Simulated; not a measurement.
The numbers below are computed, except where a source is named.
Cf3.6+, 94.4 electrons, occupied as [Xe] 4f14 5d10 5f9 6s(up 1, down 0.4) 6p6 (fractional occupations, a model configuration). Code: a radial shooting solver on a logarithmic mesh with Libxc functionals. Model: scalar-relativistic Kohn-Sham, r2SCAN, spin-polarised, spherical densities, finite nucleus; open shells are filled with parallel spins first (spin-orbit coupling, left out, can overturn this in heavy ions); meta-GGA in the generalised Kohn-Sham scheme; Fermi nuclear charge, rms radius 5.84 fm (estimated from 0.836 A^(1/3) + 0.57 fm).

Unscreened Slater integrals over Kohn-Sham orbitals (cm^-1). They are taken over the spin-up orbitals.

F0(5f,5f): 182750
F2(5f,5f): 91423
F4(5f,5f): 59876
F6(5f,5f): 44023
F0(5f,6p): 143840
F2(5f,6p): 63419
G2(5f,6p): 39906
G4(5f,6p): 29925
F0(5f,6s): 164570
G3(5f,6s): 50556
F0(6p,6p): 126870
F2(6p,6p): 69762
F0(6p,6s): 137940
G1(6p,6s): 85817
F0(6s,6s): 154280

Derived for the open shells (J is the average intra-shell exchange parameter used in DFT+U). 5f: F4/F2 = 0.655, F6/F2 = 0.482, J = (286 F2 + 195 F4 + 250 F6)/6435 = 7588 cm^-1.

The run behind this took 0.34 s on one thread (processor not recorded).
